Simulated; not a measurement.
Species: the francium ion Fr3+. Configuration: [Hg] 6p4.

Calculated with a radial shooting solver on a logarithmic mesh with Libxc functionals: scalar-relativistic Kohn-Sham, BLYP, spin-polarised, spherical densities, point nucleus; open shells are filled with parallel spins first (spin-orbit coupling, left out, can overturn this in heavy ions).

Energy parts (eV):
part                       energy
total                  -660085.03
kinetic                 760670.59
electron-nucleus      -1656389.17
Hartree                 247284.57
exchange-correlation    -11651.02

Orbitals (lengths in bohr, moments of r in powers of bohr):
| orbital | occ. | eigenvalue (eV) | <r^2> | <1/r> |
|---|---|---|---|---|
| 1s up | 1 | -101457.5 | 0.0003050 | 111.6 |
| 1s down | 1 | -101457.4 | 0.0003050 | 111.6 |
| 2s up | 1 | -18583.22 | 0.004593 | 26.25 |
| 2s down | 1 | -18583.20 | 0.004593 | 26.25 |
| 2p up | 3 | -15705.61 | 0.004005 | 22.50 |
| 2p down | 3 | -15705.56 | 0.004005 | 22.50 |
| 3s up | 1 | -4604.739 | 0.02945 | 9.709 |
| 3s down | 1 | -4604.701 | 0.02945 | 9.709 |
| 3p up | 3 | -3794.189 | 0.03102 | 8.639 |
| 3p down | 3 | -3794.147 | 0.03102 | 8.639 |
| 3d up | 5 | -3032.051 | 0.02575 | 8.065 |
| 3d down | 5 | -3032.011 | 0.02575 | 8.065 |
| 4s up | 1 | -1134.937 | 0.1382 | 4.212 |
| 4s down | 1 | -1134.874 | 0.1382 | 4.212 |
| 4p up | 3 | -869.7769 | 0.1598 | 3.747 |
| 4p down | 3 | -869.7100 | 0.1598 | 3.747 |
| 4d up | 5 | -583.1589 | 0.1764 | 3.380 |
| 4d down | 5 | -583.0849 | 0.1764 | 3.380 |
| 4f up | 7 | -272.0063 | 0.1863 | 3.019 |
| 4f down | 7 | -271.9261 | 0.1863 | 3.019 |
| 5s up | 1 | -249.5700 | 0.6276 | 1.844 |
| 5s down | 1 | -249.3977 | 0.6275 | 1.844 |
| 5p up | 3 | -171.1988 | 0.8060 | 1.590 |
| 5p down | 3 | -171.0283 | 0.8050 | 1.590 |
| 5d up | 5 | -85.1656 | 1.214 | 1.274 |
| 5d down | 5 | -84.8609 | 1.204 | 1.278 |
| 5f up | 0 | -16.7725 | 5.648 | 0.6137 |
| 5f down | 0 | -15.7530 | 5.955 | 0.6098 |
| 6s up | 1 | -55.0515 | 3.259 | 0.7598 |
| 6s down | 1 | -53.7751 | 3.240 | 0.7648 |
| 6p up | 3 | -37.2871 | 4.807 | 0.6156 |
| 6p down | 1 | -35.8766 | 4.872 | 0.6140 |
| 6d up | 0 | -19.6826 | 9.733 | 0.4281 |
| 6d down | 0 | -18.7635 | 10.35 | 0.4129 |
| 7s up | 0 | -19.3734 | 14.92 | 0.3486 |
| 7s down | 0 | -18.9906 | 15.37 | 0.3414 |

The highest occupied level is 6p down at -35.877 eV. Spin moment in Bohr magnetons: 2. Summed over all electrons, <r^2> = 50.11 bohr^2, which gives a Langevin (diamagnetic) susceptibility term of -39.7 x 10^-6 cm^3/mol. The density falls to 0.001 e/bohr^3 at r = 3.77 bohr. For comparison, the ionisation energy in NIST's Atomic Spectra Database is 39 eV (theoretical). In exact Kohn-Sham theory the highest level is minus the ionisation energy, but local and semilocal functionals leave it too shallow, through self-interaction and a potential that decays too fast; potentials with the right tail come closer.

The run behind this took 0.48 s of wall time on one thread of Arm Neoverse N1. The host was shared with other jobs, which can slow a run.
